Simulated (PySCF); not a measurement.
A series of related molecules.

All values: PBE0/pcSseg-1 (PySCF) at GFN2-xTB geometries, gas phase, one conformer each.

Question: Rank by the highest IAO charge on any atom, lowest value first.
A. `CC#CP(C)CC(F)(F)F`
B. `CC#CP(CC)c1ccco1`
C. `CC#CP(C)CCC#N`
D. `P(C)([SiH](C)C)C#CC`
E. `CCP(C#CC)C(=O)C`
F. `CC#CP(C)c1cccs1`

Answer: E (+0.506 e), C (+0.558 e), B (+0.586 e), F (+0.606 e), D (+0.752 e), A (+0.807 e).

Question: Rank by the highest Hirshfeld charge on any atom, highest value first.
A. `C[SiH](C)P(C)C#CC`
B. `CC#CP(C)CC(F)(F)F`
C. `CC#CP(CC)c1ccco1`
D. `CC#CP(CC)C(C)=O`

Answer: A (+0.323 e), B (+0.255 e), C (+0.180 e), D (+0.169 e).

Question: Rank by dipole moment, highest first.
A. `[CH3:1][C:2]#[C:3][P:4]([CH3:5])[CH2:6][CH3:7]` with C3–P4–C6–C7 72°
B. `[CH3:1][C:2]#[C:3][P:4]([CH3:5])[SiH:6]([CH3:7])[CH3:8]` with C3–P4–Si6–C7 68°
C. `[CH3:1][C:2]#[C:3][P:4]([CH2:5][CH3:6])[CH2:7][PH2:8]` with C3–P4–C5–C6 72°, C3–P4–C7–P8 -76°, P4–C7–P8–H -45° and 47°
D. `[CH3:1][C:2]#[C:3][P:4]([CH3:5])[CH2:6][C:7]([F:8])([F:9])[F:10]` with C3–P4–C6–C7 -179°
E. `[CH3:1][C:2]#[C:3][P:4]([CH3:5])[CH2:6][CH2:7][C:8]#[N:9]` with C3–P4–C6–C7 70°, P4–C6–C7–C8 179°
F. `[CH3:1][C:2]#[C:3][P:4]([CH2:5][CH3:6])[C:7]([CH3:8])=[O:9]` with C3–P4–C5–C6 -71°, C3–P4–C7–C8 48°

Answer: E (4.28 D), D (3.73 D), F (3.32 D), C (2.11 D), A (1.59 D), B (1.21 D).

All values together:

```tsv
SMILES	change	formula	μ (D)	HOMO (eV)	LUMO (eV)	lowest IAO charge (e)	highest IAO charge (e)	lowest Hirshfeld charge (e)	highest Hirshfeld charge (e)
CC#CP(C)CC	parent	C6H11P	1.59	-6.41	0.42	-0.603 (C)	+0.551 (P)	-0.164 (C)	+0.175 (P)
CC#CP(C)CCC#N	C2H5 replaced by C2H4CN	C7H10NP	4.28	-6.90	-0.12	-0.602 (C)	+0.558 (P)	-0.237 (N)	+0.183 (P)
C=CP(C#CC)CC	CH3 replaced by vinyl	C7H11P	1.68	-6.37	-0.26	-0.438 (C)	+0.561 (P)	-0.134 (C)	+0.180 (P)
CC#CP(C)c1cccs1	C2H5 replaced by 2-thienyl	C8H9PS	1.99	-6.21	-0.52	-0.606 (C)	+0.606 (P)	-0.167 (C)	+0.176 (P)
CC#CP(C)C1CC1	C2H5 replaced by cPr	C7H11P	1.70	-6.34	0.41	-0.603 (C)	+0.571 (P)	-0.166 (C)	+0.174 (P)
CC#CP(CC)C(C)=O	CH3 replaced by COCH3	C7H11OP	3.32	-6.42	-0.72	-0.475 (C)	+0.506 (P)	-0.221 (O)	+0.169 (P)
CC#CP(C)CC(F)(F)F	C2H5 replaced by CH2CF3	C6H8F3P	3.73	-6.88	0.10	-0.606 (C)	+0.807 (C)	-0.167 (C)	+0.255 (C)
CC#CP(C)[SiH](C)C	C2H5 replaced by SiHMe2	C6H13PSi	1.21	-6.23	0.20	-0.716 (C)	+0.752 (Si)	-0.217 (C)	+0.323 (Si)
CC#CP(CC)CP	CH3 replaced by CH2PH2	C6H12P2	2.11	-6.61	0.05	-0.613 (C)	+0.548 (P)	-0.157 (C)	+0.177 (P)
CC#CP(CC)c1ccco1	CH3 replaced by 2-furyl	C9H11OP	2.15	-6.07	-0.06	-0.438 (C)	+0.586 (P)	-0.129 (C)	+0.180 (P)
```

Conformers: `[CH3:1][C:2]#[C:3][P:4]([CH3:5])[CH2:6][CH3:7]` with C3–P4–C6–C7 72°; `[CH3:1][C:2]#[C:3][P:4]([CH3:5])[CH2:6][CH2:7][C:8]#[N:9]` with C3–P4–C6–C7 70°, P4–C6–C7–C8 179°; `[CH2:1]=[CH:2][P:3]([C:4]#[C:5][CH3:6])[CH2:7][CH3:8]` with C1–C2–P3–C4 170°, C2–P3–C7–C8 168°; `[CH3:1][C:2]#[C:3][P:4]([CH3:5])[c:6]1[cH:7][cH:8][cH:9][s:10]1` with C3–P4–C6–C7 44°; `[CH3:1][C:2]#[C:3][P:4]([CH3:5])[CH:6]1[CH2:7][CH2:8]1` with C3–P4–C6–C7 30°; `[CH3:1][C:2]#[C:3][P:4]([CH2:5][CH3:6])[C:7]([CH3:8])=[O:9]` with C3–P4–C5–C6 -71°, C3–P4–C7–C8 48°; `[CH3:1][C:2]#[C:3][P:4]([CH3:5])[CH2:6][C:7]([F:8])([F:9])[F:10]` with C3–P4–C6–C7 -179°; `[CH3:1][C:2]#[C:3][P:4]([CH3:5])[SiH:6]([CH3:7])[CH3:8]` with C3–P4–Si6–C7 68°; `[CH3:1][C:2]#[C:3][P:4]([CH2:5][CH3:6])[CH2:7][PH2:8]` with C3–P4–C5–C6 72°, C3–P4–C7–P8 -76°, P4–C7–P8–H -45° and 47°; `[CH3:1][C:2]#[C:3][P:4]([CH2:5][CH3:6])[c:7]1[cH:8][cH:9][cH:10][o:11]1` with C3–P4–C5–C6 73°, C3–P4–C7–C8 -22°.

Question: Give the shifts from the parent, `CC#CP(C)CC`.

Answer: 
| SMILES | change in μ (D) | change in HOMO (eV) | change in LUMO (eV) |
| --- | --- | --- | --- |
| CC#CP(C)CCC#N | +2.69 | -0.49 | -0.54 |
| C=CP(C#CC)CC | +0.09 | +0.04 | -0.68 |
| CC#CP(C)c1cccs1 | +0.40 | +0.20 | -0.94 |
| CC#CP(C)C1CC1 | +0.11 | +0.07 | -0.01 |
| CC#CP(CC)C(C)=O | +1.73 | -0.01 | -1.14 |
| CC#CP(C)CC(F)(F)F | +2.14 | -0.47 | -0.32 |
| CC#CP(C)[SiH](C)C | -0.38 | +0.18 | -0.22 |
| CC#CP(CC)CP | +0.52 | -0.20 | -0.37 |
| CC#CP(CC)c1ccco1 | +0.56 | +0.34 | -0.48 |

Run times: 10 timed runs behind this (PBE0/pcSseg-1 NMR shielding; inputs of 18 to 22 atoms) took 31 s to 2.2 min of wall time each (median 42 s), on one thread of various Arm Neoverse and Intel Xeon processors (where recorded). Some hosts were shared with other jobs.
